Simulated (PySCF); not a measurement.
C2H4ClFOSi, singlet, at a GFN2-xTB geometry. Base run: DF-PBE/pcseg-0 run with PySCF.

PySCF was given this input:
```python
from pyscf import gto, scf, dft

mol = gto.Mole()
mol.atom = '''
    C    -2.314550    0.962142    0.979435
    C    -1.461408   -0.047288    0.894339
    Si    0.005896   -0.109208   -0.263337
    O    -0.100523    1.134681   -1.281832
    F    -0.050757   -1.460886   -1.148849
    Cl    1.782793   -0.178455    0.676155
    H    -2.211121    1.837902    0.361795
    H    -3.149237    0.951254    1.662447
    H    -1.607280   -0.906389    1.538132
    H     0.494353    1.261279   -2.018639
'''
mol.basis = 'pcseg-0'
mol.charge = 0
mol.spin = 0
mol.verbose = 4
mol.max_memory = 1800
mol.build()

mf = dft.RKS(mol)
mf.xc = 'pbe'
mf = mf.density_fit(auxbasis='def2-universal-jkfit')
mf.kernel()
```

All variants below ran on the same shared machine, one core each. Differences are taken from the largest basis of the pcseg family in the series, which isn't the basis-set limit (pcseg-2: -7.315 eV). The cheapest run took about 9 core-seconds (a rough figure).

| setting | basis functions | cost, times the cheapest (rough) | difference in HOMO energy (eV) |
|---|---|---|---|
| pcseg-0 | 70 | 1 | -0.083 |
| pcseg-1 | 112 | 2 | -0.004 |
| pcseg-2 | 244 | 6 | reference |

Times come from a shared machine, hold the start-up and are rough.
